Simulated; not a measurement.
Species: the actinium ion Ac4+. Configuration: [Hg] 6p5.

Method: Dirac Kohn-Sham, BLYP, spin-unpolarised, spherical densities, finite nucleus; open shells fill j = l - 1/2 first; Fermi nuclear charge, rms radius 5.6697 fm; computed with a radial shooting solver on a logarithmic mesh with Libxc functionals.

Energy parts (eV):
part                       energy
total                  -701286.22
kinetic                 843602.03
electron-nucleus      -1793191.05
Hartree                 260563.11
exchange-correlation    -12260.31

Orbitals (lengths in bohr, moments of r in powers of bohr; r(max) is where P^2 peaks):
1s1/2: occ. 2; eigenvalue (eV) -106801.1; r(max) 0.008617; <1/r> 115.6
2s1/2: occ. 2; eigenvalue (eV) -19725.95; r(max) 0.05105; <1/r> 29.03
2p1/2: occ. 2; eigenvalue (eV) -19018.01; r(max) 0.03671; <1/r> 29.00
2p3/2: occ. 4; eigenvalue (eV) -15767.70; r(max) 0.04526; <1/r> 21.93
3s1/2: occ. 2; eigenvalue (eV) -4944.023; r(max) 0.1439; <1/r> 10.60
3p1/2: occ. 2; eigenvalue (eV) -4618.899; r(max) 0.1334; <1/r> 10.51
3p3/2: occ. 4; eigenvalue (eV) -3876.781; r(max) 0.1504; <1/r> 8.649
3d3/2: occ. 4; eigenvalue (eV) -3349.463; r(max) 0.1160; <1/r> 8.552
3d5/2: occ. 6; eigenvalue (eV) -3196.319; r(max) 0.1206; <1/r> 8.164
4s1/2: occ. 2; eigenvalue (eV) -1253.908; r(max) 0.3210; <1/r> 4.535
4p1/2: occ. 2; eigenvalue (eV) -1108.311; r(max) 0.3172; <1/r> 4.427
4p3/2: occ. 4; eigenvalue (eV) -918.1747; r(max) 0.3507; <1/r> 3.785
4d3/2: occ. 4; eigenvalue (eV) -682.7981; r(max) 0.3392; <1/r> 3.600
4d5/2: occ. 6; eigenvalue (eV) -647.5432; r(max) 0.3491; <1/r> 3.464
4f5/2: occ. 6; eigenvalue (eV) -339.0693; r(max) 0.2998; <1/r> 3.180
4f7/2: occ. 8; eigenvalue (eV) -330.1894; r(max) 0.3042; <1/r> 3.129
5s1/2: occ. 2; eigenvalue (eV) -295.8349; r(max) 0.6750; <1/r> 1.982
5p1/2: occ. 2; eigenvalue (eV) -240.8900; r(max) 0.6974; <1/r> 1.870
5p3/2: occ. 4; eigenvalue (eV) -198.1200; r(max) 0.7696; <1/r> 1.635
5d3/2: occ. 4; eigenvalue (eV) -117.7066; r(max) 0.8433; <1/r> 1.406
5d5/2: occ. 6; eigenvalue (eV) -111.4949; r(max) 0.8679; <1/r> 1.356
6s1/2: occ. 2; eigenvalue (eV) -73.4712; r(max) 1.454; <1/r> 0.8422
6p1/2: occ. 2; eigenvalue (eV) -57.6151; r(max) 1.588; <1/r> 0.7519
6p3/2: occ. 3; eigenvalue (eV) -50.1001; r(max) 1.765; <1/r> 0.6658

The highest occupied level is 6p3/2 at -50.100 eV. The electron density at the nucleus is 4.848e+06 e/bohr^3. For comparison, the ionisation energy in NIST's Atomic Spectra Database is 55 eV (theoretical). In exact Kohn-Sham theory the highest level is minus the ionisation energy, but local and semilocal functionals leave it too shallow, through self-interaction and a potential that decays too fast; potentials with the right tail come closer. The density falls to 0.001 e/bohr^3 at r = 3.54 bohr.

Beside tabulated values, note that spin-unpolarised runs miss the spin-polarisation part of the exchange energy of open shells.

The calculation behind this took 0.22 s of wall time on one thread (processor not recorded).
